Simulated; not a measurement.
Reactions of AlH$_{7}$SiSn, SMILES `[SiH3][AlH][SnH3]`.

Program: an electronic-structure code. Geometries: PBE0-D4/def2-TZVP. ΔE: electronic, gas phase. CCSD(T)/CBS adds triple-zeta CCSD(T) − MP2 to the extrapolated MP2 energy (def2 sets, frozen cores). This one scheme is used for every species. Double bonds are as drawn, so ΔE can hold a change between cis and trans. Functionals use def2-TZVPP. def2 core potentials past Kr. For Br, Sn outer-core shells are correlated without core-valence functions, which leaves a few kJ/mol of doubt a bond. Scalar relativity is left out up to krypton. One conformer a species, not always the lowest. Close contacts that the SMILES don't draw, and that count in the energies: Al···F 1.99 Å in `F[CH](F)[AlH][SiH3]`.

```csv
reaction,PBE0-D4 (eV),ωB97X-V (eV),CCSD(T)/CBS(def2) (eV)
`[SiH3][AlH][SnH3]` + `[CH3][Al]([SiH3])[Cl]` → `[SiH3][Al]([Cl])[SnH3]` + `[CH3][AlH][SiH3]`,0.06,0.06,0.06
`[SiH3][AlH][SnH3]` + `C#COCC` → `C#COC[SiH3]` + `[CH3][AlH][SnH3]`,0.11,0.03,0.01
`[SiH3][AlH][SnH3]` + `B/C=C/CF` → `B/C=[CH]/[AlH][SiH3]` + `F[CH2][SnH3]`,0.83,0.70,0.68
`[SiH3][AlH][SnH3]` + CH₄ → `[CH3][SnH3]` + `[AlH2][SiH3]`,0.85,0.72,0.76
`[SiH3][AlH][SnH3]` + `OCF` → `FC[O][SnH3]` + `[AlH2][SiH3]`,0.43,0.21,0.28
`[SiH3][AlH][SnH3]` + HBr → `[Br][SnH3]` + `[AlH2][SiH3]`,-0.50,-0.63,-0.57
`[SiH3][AlH][SnH3]` + `[SiH3]S` → `[SiH3][AlH][S][SiH3]` + `[SnH4]`,-0.85,-0.90,-0.85
`[SiH3][AlH][SnH3]` + `CCN` → `CC[NH][SnH3]` + `[AlH2][SiH3]`,0.76,0.60,0.62
`[SiH3][AlH][SnH3]` + `[CH3][AlH][S][SiH3]` → `[SiH3][AlH][S][SiH3]` + `[CH3][AlH][SnH3]`,0.02,0.02,0.02
`[SiH3][AlH][SnH3]` + `FC(F)N[SiH3]` → `F[CH](F)[AlH][SiH3]` + `[SiH3][NH][SnH3]`,0.79,0.61,0.55
```

Largest T1 diagnostic: 0.014, for `F[CH](F)[AlH][SiH3]`.

Wall-clock times of runs on species here (2 to 13 atoms): PBE0-D4/def2-TZVPP single point (26 runs), 0.25 to 4.9 s each; wB97X-V/def2-TZVPP single point (26 runs), 0.75 to 14 s each; PBE0-D4/def2-TZVP relaxation (26 runs), 0.85 s to 1.9 min each; CCSD(T)/def2-TZVPP single point (26 runs), 0.55 s to 5.7 min each; PBE0-D4/def2-TZVP vibrational analysis (20 runs), 1.7 s to 3.5 min each. They ran on 2 to 4 threads of various AMD EPYC, Arm Neoverse and Intel Xeon processors (where recorded). Some hosts were shared, and the program was a development build.
